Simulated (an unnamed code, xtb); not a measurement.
One start, two levels: isopropylamine (intended: SMILES CC(C)N), torsions set: C1-C2-C3-H9 = -60 deg, C1-C2-N4-H12 = 180 deg.

```xyz
13

C     -0.8556     0.1050     1.0943
C     -0.1238    -0.2961    -0.1836
C      0.2625     0.9369    -0.9959
N      1.0899    -1.0128     0.1819
H     -1.7623     0.6559     0.8556
H     -0.2106     0.7316     1.7055
H     -1.1270    -0.7761     1.6717
H     -0.8094    -0.9165    -0.7967
H     -0.6234     1.5049    -1.2747
H      0.7732     0.6293    -1.9047
H      0.9196     1.5811    -0.4180
H      1.6025    -1.2950    -0.6467
H      0.8649    -1.8486     0.7113
```
Charge 0, spin multiplicity 1.

With GFN2-xTB (xtb 6.7.1) the first stationary point (minimum) lies 0.05 kcal/mol below the start; the intended bonds are there; point group Cs.

What does PBE0-D3(BJ)/def2-TZVP, restricted (unnamed code) give from the same start?

The same connectivity: the first stationary point (minimum) lies 0.24 kcal/mol below the start; the intended bonds are there; point group Cs.
Distances (Å): C1–C2 1.517, C1–H5 1.092, C1–H6 1.093, C1–H7 1.094, C2–C3 1.517, C2–N4 1.458, C2–H8 1.104, C3–H9 1.092, C3–H10 1.094, C3–H11 1.093, N4–H12 1.013, N4–H13 1.013; angles (°): C2–C1–H5 111.0, C2–C1–H6 110.1, C2–C1–H7 111.2, H5–C1–H6 108.8, H5–C1–H7 107.8, H6–C1–H7 108.0, C1–C2–C3 111.4, C1–C2–N4 108.8, C1–C2–H8 107.8, C3–C2–N4 108.8, C3–C2–H8 107.8, N4–C2–H8 112.1, C2–C3–H9 111.0, C2–C3–H10 111.2 (the first ones only).  Bonds are judged by distance (1.2 times the sum of covalent radii, 1.32 for bridging hydrogen, 1.5 where pieces are held stiffly; atoms across a flat four-ring of two O, N, S or halogen bridges, and doubly bridged s-block atoms, are not joined).
